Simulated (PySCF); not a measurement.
These compounds are isomers of formula C5H6F2O.

A. `C=C/C=C\OC(F)F`
B. SMILES FC(F)/C=C\[C@@H]1CO1
C. SMILES C=C/C=C/OC(F)F
D. SMILES C=C=CCOC(F)F

Spectrum 1. 1H NMR (300 MHz, computed): δ 7.02 (m, 1H), 5.97 (t, J = 83.8 Hz, 1H), 5.90 (dq, J = 7.6, 1.5 Hz, 1H), 5.39 (m, 1H), 5.39 (m, 1H), 5.36 (ddd, J = 12.4, 7.6, 1.1 Hz, 1H). 13C{1H} NMR (computed): δ 141.8 (CH, t, J = 2.8 Hz), 137.2 (CH), 123.9 (CH2), 121.1 (CH, t, J = 325.0 Hz), 118.5 (CH).

Spectrum 2. 1H NMR (300 MHz, computed): δ 6.02 (t, J = 87.3 Hz, 1H), 5.37 (quint, J = 8.7 Hz, 1H), 5.10 (dt, J = 8.6, 2.8 Hz, 2H), 4.32 (dt, J = 8.9, 2.8 Hz, 2H). 13C{1H} NMR (computed): δ 224.5 (C), 119.7 (CH, t, J = 318.0 Hz), 90.7 (CH), 80.6 (CH2), 65.8 (CH2, t, J = 3.7 Hz).

Spectrum 3. 1H NMR (300 MHz, computed): δ 7.10 (m, 1H), 6.04 (m, 1H), 5.85 (m, 1H), 3.03 (m, 1H), 2.78 (dd, J = 8.0, 4.1 Hz, 1H), 2.51 (ddd, J = 8.0, 1.9, 1.0 Hz, 1H). 13C{1H} NMR (computed): δ 141.9 (CH, dd, J = 14.1, 10.3 Hz), 136.8 (CH, dd, J = 38.1, 18.5 Hz), 113.5 (CH, dd, J = 292.2, 290.7 Hz), 51.0 (CH2), 49.5 (CH).

Spectrum 4. 1H NMR (300 MHz, computed): δ 6.56 (dtt, J = 14.5, 2.2, 1.0 Hz, 1H), 6.23 (dt, J = 18.1, 11.8 Hz, 1H), 5.98 (t, J = 81.2 Hz, 1H), 5.75 (m, 1H), 5.42 (dt, J = 18.1, 1.2 Hz, 1H), 5.30 (dq, J = 11.6, 1.1 Hz, 1H). 13C{1H} NMR (computed): δ 150.9 (CH, t, J = 2.1 Hz), 140.1 (CH), 123.1 (CH2), 119.0 (CH, t, J = 323.5 Hz), 117.4 (CH).

No solvent model, rapidly exchanging positions averaged, one conformer, no relativistic terms. Couplings computed with B3LYP/pcJ-1 (spin–dipole term left out of most H,H and C,H couplings); GIAO PBE0/pcSseg-1 shieldings; structure optimised with PBE0-D3(BJ)/def2-SVP; PySCF 2.14.0 with density-fitted response routines.

Scale: 1H and 13C against TMS (reference shieldings calculated alike). Multiplet labels drop J under 1 Hz and among equivalent protons, and merge close values. Unscaled 3J(H,H) run several per cent high. Vicinal couplings that depend on rotamer populations or ring flexing (ring, CH–CH, X–H and H–F types) are those of the one conformer. One-bond C–F couplings are unscaled and too large by tens of Hz. Shifts are as computed. Against solution values, carbons near 30 ppm lie about +2 ppm off and those near 130 ppm about +5 ppm. Of 1211 compounds with measured shifts, 218 miss one by over three times the rms of a fit or turn the order of signals round; such compounds aren't used in these exercises.

Which spectrum belongs to which compound?

## Answers

1–A, 2–D, 3–B, 4–C.

- Spectrum 1 (A): 5 13C signals; δC 141.8 is an alkene carbon bearing oxygen; δC 137.2 is an alkene CH.
- Spectrum 2 (D): 5 13C signals; δC 224.5 is a central carbon of an allene; δC 119.7 is an sp3 CH bonded to 2 F and O.
- Spectrum 3 (B): 5 13C signals; δC 141.9 is an alkene CH; δC 136.8 is an alkene CH.
- Spectrum 4 (C): 5 13C signals; δC 150.9 is an alkene carbon bearing oxygen; δC 140.1 is an alkene CH.

Wall time of the runs with 14 atoms in the input: PBE0/pcSseg-1 NMR shielding (4 runs), 15 to 21 s each; B3LYP/pcJ-1 indirect spin-spin coupling (4 runs), 52 to 75 s each. They ran on one thread (processor not recorded). Each time covers all that its run computed.
